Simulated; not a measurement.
All-electron atom: the indium ion In+ in [Kr] 4d10 5s2. Method: Dirac Kohn-Sham, BLYP, spin-unpolarised, spherical densities, finite nucleus; Fermi nuclear charge, rms radius 4.6156 fm; computed with a radial shooting solver on a logarithmic mesh with Libxc functionals.

Spin-orbit splittings of the eigenvalues, e(l+1/2) - e(l-1/2), with zeta = 2 splitting/(2l+1) and mean radii in bohr:

| shell | occ. | splitting (eV) | zeta (eV) | <r> j=l-1/2 | <r> j=l+1/2 |
|---|---|---|---|---|---|
| 2p | 6 | 211.0 | 140.7 | 0.1084 | 0.1137 |
| 3p | 6 | 38.10 | 25.40 | 0.3395 | 0.3506 |
| 3d | 10 | 7.807 | 3.123 | 0.3223 | 0.3259 |
| 4p | 6 | 6.680 | 4.453 | 0.9009 | 0.9315 |
| 4d | 10 | 0.8641 | 0.3456 | 1.170 | 1.187 |
| 5p | 0 | 0.4242 | 0.2828 | 3.121 | 3.235 |

Cost: the calculation behind this took 0.12 s of wall time on one thread (processor not recorded).
